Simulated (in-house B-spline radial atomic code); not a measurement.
Whole-atom quantities along the 106-electron series, configuration 1s2 2s2 2p6 3s2 3p6 3d10 4s2 4p6 4d10 4f14 5s2 5p6 5d10 5f14 6s2 6p6 6d3/2(4) 6d5/2(1) 7s1. Breit and QED terms are first order and not part of the total energy; the density at the nucleus is averaged over the nuclear charge. Computed with a B-spline radial code for spherical atoms: Dirac-Hartree-Fock, jj configuration that fills j = l - 1/2 first, finite nuclei.

For ions that NIST doesn't list, the configuration is carried over from the isoelectronic series.

```tsv
ion	Z	E/Z² (Eh)	Σ<r²> (bohr²)	n(0)/Z³ (bohr⁻³)	Lamb diamagnetic shielding (ppm)	repulsion over attraction	Breit energy (eV)	vacuum polarisation (eV)
Hs2+	108	-3.6726	61.265	16.371	19137	0.12703	1817.46	-605.93
Mt3+	109	?	?	?	?	?	?	?
Ds4+	110	-3.7217	50.497	18.26	19909.4	0.12446	1953.87	-690.74
Rg5+	111	-3.7469	46.659	19.422	20312.5	0.1231	2025.77	-738.6
Cn6+	112	-3.7723	43.423	20.614	20725.9	0.12172	2100.12	-789.71
Fl8+	114	-3.8242	38.19	23.29	21589.3	0.11886	2256.88	-904.02
Mc9+	115	?	?	?	?	?	?	?
Lv10+	116	-3.8779	34.078	26.44	22507.7	0.1159	2425.31	-1037.09
Ts11+	117	?	?	?	?	?	?	?
Og12+	118	-3.9333	30.725	30.137	23488.8	0.11283	2606.63	-1192.34
```

Fill in the row of Mt3+.

E/Z² (Eh): -3.697; Σ<r²> (bohr²): 55.201; n(0)/Z³ (bohr⁻³): 17.26; Lamb diamagnetic shielding (ppm): 19518.1; repulsion over attraction: 0.12577; Breit energy (eV): 1884.49; vacuum polarisation (eV): -646.71.

Fill in the row of Mc9+.

E/Z² (Eh): -3.8509; Σ<r²> (bohr²): 36.021; n(0)/Z³ (bohr⁻³): 24.845; Lamb diamagnetic shielding (ppm): 22041.9; repulsion over attraction: 0.11739; Breit energy (eV): 2339.62; vacuum polarisation (eV): -968.32.

Fill in the row of Ts11+.

E/Z² (Eh): -3.9053; Σ<r²> (bohr²): 32.322; n(0)/Z³ (bohr⁻³): 28.218; Lamb diamagnetic shielding (ppm): 22990; repulsion over attraction: 0.11437; Breit energy (eV): 2514.28; vacuum polarisation (eV): -1111.73.

With what power of Z does the column «Breit energy (eV)» change over this range?

A fit of the logarithm of its size against log Z from Z = 108 to 118 has slope 4.07.

Run times: 10 timed runs behind this took 1.6 to 2.8 s of wall time each (median 1.8 s), on one thread (processor not recorded).
